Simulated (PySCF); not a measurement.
A calculated (BLYP, PySCF 2.14, cc-pVDZ-X2C, scalar relativity by spin-free X2C-1e) atom or ion has these occupied shells.

```tsv
shell	electrons	orbital energy (eV)	rms radius, mean of both spins (bohr)
1s α	1	-124769.0	0.0145
1s β	1	-124769.0	0.0145
2s α	1	-23620.1	0.0589
2s β	1	-23620.0	0.0589
2p α	3	-19599.3	0.0560
2p β	3	-19599.3	0.0560
3s α	1	-6036.4	0.150
3s β	1	-6035.7	0.150
3p α	3	-4922.6	0.156
3p β	3	-4921.9	0.156
3d α	5	-3922.3	0.144
3d β	5	-3921.7	0.144
4s α	1	-1575.3	0.323
4s β	1	-1574.8	0.323
4p α	3	-1209.0	0.349
4p β	3	-1208.6	0.349
4d α	5	-833.15	0.365
4d β	5	-832.70	0.365
4f α	7	-452.44	0.361
4f β	7	-451.74	0.361
5s α	1	-364.13	0.664
5s β	1	-361.78	0.664
5p α	3	-248.38	0.746
5p β	3	-245.37	0.746
5d α	5	-124.97	0.880
5d β	5	-121.29	0.880
6s α	1	-64.873	1.47
6s β	1	-61.330	1.47
6p α	3	-37.371	1.84
6p β	3	-34.710	1.84
5f α	7	-16.882	1.46
```

Q: Name the element and its charge.

A: Am²⁺ (americium, charge +2), in [Rn] 5f7, high-spin 8S determinant.
